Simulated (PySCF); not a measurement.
Simulated Ti 2p region for `C[O](C)->[Ti]([F])([F])([F])([F])<-[O](C)C` (trans-Ti(OMe2)2F4), binding energy against the vacuum level.

Every computed line was given a Gaussian of 1.0 eV full width at half maximum and an area set by the number of equivalent atoms (split 2:1 within a doublet); the highest printed point is 100. Theory: delta-SCF UKS SCAN, pcX-2 on the ionised atom (unc-x2c-TZVPall on a metal), pcseg-1 elsewhere, spin-free X2C in PySCF 2.14.0.

binding energy (eV), intensity and a bar:
```
    462.8          0 
    463.0          1 
    463.2          5 #
    463.4         14 ####
    463.6         32 ##########
    463.8         58 #################
    464.0         85 ##########################
    464.2        100 ##############################
    464.4         94 ############################
    464.6         71 #####################
    464.8         43 #############
    465.0         21 ######
    465.2          8 ##
    465.4          2 #
    465.6          1 
    465.8          0 
    466.0          0 
    466.2          0 
    466.4          0 
    466.6          0 
    466.8          0 
    467.0          0 
    467.2          0 
    467.4          0 
    467.6          0 
    467.8          0 
    468.0          0 
    468.2          0 
    468.4          0 
    468.6          0 
    468.8          1 
    469.0          4 #
    469.2         10 ###
    469.4         21 ######
    469.6         35 ##########
    469.8         47 ##############
    470.0         50 ###############
    470.2         43 #############
    470.4         30 #########
    470.6         16 #####
    470.8          7 ##
    471.0          3 #
    471.2          1 
    471.4          0
```

Problem. How many maxima does the curve show, and how many computed lines lie under it?

Solution. The curve has 2 maxima (at 464.2 and 470.0 eV). Under it lie 2 lines from 1 inequivalent titanium site, drawn as a 2p3/2, 2p1/2 pair.

Problem. Decompose the envelope and assign each component. Bonds: Ti1–O2, Ti1–O11, Ti1–F20, Ti1–F21, Ti1–F22, Ti1–F23, O2–C3, O2–C4, O11–C12, O11–C13. Hydrogens: H5, H6, H7 on C3; H8, H9, H10 on C4; H14, H15, H16 on C12; H17, H18, H19 on C13.

Solution. 
```json
{"position (eV)": "464.24", "relative area": "0.67", "line": "Ti 2p3/2", "atoms": "Ti1", "environment": "titanium bonded to 4 F and 2 O"}
{"position (eV)": "469.96", "relative area": "0.33", "line": "Ti 2p1/2", "atoms": "Ti1", "environment": "titanium bonded to 4 F and 2 O"}
```

No satellites, vibrations or lifetime broadening are included. For 2p shells one spin-free hole was relaxed; a mean-field spin–orbit operator and the ground-state splitting of the three 2p orbitals were then diagonalised within the shell. The shell's mean is (2 × 2p3/2 + 2p1/2)/3, and the degeneracies 2j + 1 give areas of 2:1. 2p1/2 minus 2p3/2 (ligand field included): Ti 5.72 eV. Satellites of the metal's 2p lines aren't described. Isolated species at its PBE0-D3(BJ)/def2-SVP geometry, gas phase. Metal 2p energies of this one-determinant scheme are less reliable than its 1s energies.

Cost: the PySCF run behind this (23 atoms in its input) took 2 min of wall time on 2 threads of Intel Xeon Platinum 8259CL, with a peak memory of 1.5 GiB. The host was shared with other jobs, which can slow a run.
